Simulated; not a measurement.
`[InH2][B]1CN1` + `CCO` → `CC[O][InH2]` + `B1CN1` at 500 K and 1 bar (cleavage of the In–B bond).

Isolated molecules relaxed with PBE0-D4/def2-TZVP; ΔE leaves out vibrations. CCSD(T)/CBS adds triple-zeta CCSD(T) − MP2 to the extrapolated MP2 energy (def2 sets, frozen cores). This one scheme is used for every species. def2 core potentials past Kr. For In outer-core shells are correlated without core-valence functions, which leaves a few kJ/mol of doubt a bond. One conformer a species, not always the lowest.

```
        species  CCSD(T)/CBS energy (Eh)  H − E (kJ/mol)  S (J/(mol·K))
`[InH2][B]1CN1`               -310.30997           192.9          397.9
          `CCO`               -154.88256           240.4          310.3
  `CC[O][InH2]`               -345.28422           258.7          413.5
        `B1CN1`               -119.91915           167.6          290.3
```

H − E and S are ideal-gas, rigid-rotor, harmonic terms from PBE0-D4/def2-TZVP, for one conformer and one mirror image of each species. 1 Eh = 2625.50 kJ/mol, R = 8.31446 J/(mol·K).

Question: By hand: ΔE, ΔH, ΔS and ΔG.

Answer: ΔE = (-345.28422) + (-119.91915) − (-310.30997) − (-154.88256) = -0.01084 Eh = -28.5 kJ/mol. Δ(H − E) = 258.7 + 167.6 − 192.9 − 240.4 = -7.0, so ΔH = -35.5 kJ/mol. ΔS = 413.5 + 290.3 − 397.9 − 310.3 = -4.4 J/(mol·K). ΔG = -35.5 − 500 × (-4.4)/1000 = -33.3 kJ/mol.

Question: By hand: the equilibrium constant, and the temperature at which ΔG would vanish if ΔH and ΔS stayed fixed.

Answer: log₁₀ K = −ΔG/(RT ln 10) = 3.5. ΔG = 0 at ΔH/ΔS = 8068 K, far beyond where these terms or the molecules hold.

The number of gas molecules stays the same, so ΔS is small and ΔH decides. A doubt of 5 kJ/mol in ΔE shifts log₁₀ K by 0.5 here. Other conformers and mirror images would add mixing entropy, several J/(mol·K) or more a flexible species. Modes under 60 cm⁻¹, often nearly free rotors, make the harmonic entropy too high. These are equilibria of isolated gas molecules and say nothing of rates. Largest T1 diagnostic: 0.016 (customary marks: 0.02 for closed shells, 0.045 for open ones).

Wall times of runs on species here (7 to 11 atoms): PBE0-D4/def2-TZVP relaxation (4 runs), 7 to 55 s each; PBE0-D4/def2-TZVP vibrational analysis (4 runs), 29 s to 5.3 min each. They ran on 2 threads of Arm Neoverse V2 or Intel Xeon Platinum 8581C (where recorded). Some hosts were shared, so the times are rough. The program was a development build.
